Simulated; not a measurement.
Md XIII, configuration [Hg] 5f7 6p2.

All-electron calculation, Dirac Kohn-Sham, PBE, spin-unpolarised, spherical densities, finite nucleus; open shells fill j = l - 1/2 first; Fermi nuclear charge, rms radius 5.89 fm (estimated from 0.836 A^(1/3) + 0.57 fm). Program: a radial shooting solver on a logarithmic mesh with Libxc functionals.

Energy parts (eV):
total: -973378.46
kinetic: 1262308.41
electron-nucleus: -2559059.83
Hartree: 338703.19
exchange-correlation: -15330.23

Orbitals (lengths in bohr, moments of r in powers of bohr; <r^-3> diverges for s and p1/2; r(max) is where P^2 peaks):
\begin{tabular}{lrrrr}
orbital & occ. & eigenvalue (eV) & r(max) & <r^-3> \\ \hline
1s1/2 & 2 & -145981.5 & 0.006779 & - \\
2s1/2 & 2 & -28458.20 & 0.04183 & - \\
2p1/2 & 2 & -27584.92 & 0.02891 & - \\
2p3/2 & 4 & -21426.86 & 0.03909 & 49880 \\
3s1/2 & 2 & -7550.884 & 0.1188 & - \\
3p1/2 & 2 & -7140.593 & 0.1092 & - \\
3p3/2 & 4 & -5687.379 & 0.1292 & 12900 \\
3d3/2 & 4 & -5041.638 & 0.09855 & 2318 \\
3d5/2 & 6 & -4764.647 & 0.1037 & 1678 \\
4s1/2 & 2 & -2180.483 & 0.2633 & - \\
4p1/2 & 2 & -1988.060 & 0.2582 & - \\
4p3/2 & 4 & -1591.348 & 0.2958 & 3590 \\
4d3/2 & 4 & -1287.805 & 0.2822 & 617.9 \\
4d5/2 & 6 & -1217.738 & 0.2925 & 433.8 \\
4f5/2 & 6 & -818.0168 & 0.2435 & 113.2 \\
4f7/2 & 8 & -798.4064 & 0.2479 & 104.5 \\
5s1/2 & 2 & -665.2258 & 0.5336 & - \\
5p1/2 & 2 & -584.6493 & 0.5434 & - \\
5p3/2 & 4 & -479.2932 & 0.6165 & 952.9 \\
5d3/2 & 4 & -360.1015 & 0.6485 & 144.5 \\
5d5/2 & 6 & -344.0049 & 0.6704 & 100.2 \\
6s1/2 & 2 & -250.6126 & 1.062 & - \\
6p1/2 & 2 & -221.5228 & 1.118 & - \\
5f5/2 & 6 & -206.9877 & 0.7555 & 18.37 \\
5f7/2 & 1 & -203.8978 & 0.7677 & 16.84 \\
6p3/2 & 0 & -195.2046 & 1.261 & 242.3 \\
6d3/2 & 0 & -154.5232 & 1.426 & 34.11 \\
6d5/2 & 0 & -150.6954 & 1.468 & 24.16 \\
7s1/2 & 0 & -131.7584 & 1.969 & - \\
\end{tabular}

The highest occupied level is 5f7/2 at -203.90 eV. The density falls to 0.001 e/bohr^3 at r = 2.35 bohr. The electron density at the nucleus is 1.328e+07 e/bohr^3. For comparison, the ionisation energy in NIST's Atomic Spectra Database is 240 eV (theoretical). In exact Kohn-Sham theory the highest level is minus the ionisation energy, but local and semilocal functionals leave it too shallow, through self-interaction and a potential that decays too fast; potentials with the right tail come closer. Summed over all electrons, <r^2> = 24.49 bohr^2, which gives a Langevin (diamagnetic) susceptibility term of -19.4 x 10^-6 cm^3/mol.

Beside tabulated values, note that spin-unpolarised runs miss the spin-polarisation part of the exchange energy of open shells.

The run behind this took 0.18 s of wall time on one thread (processor not recorded).
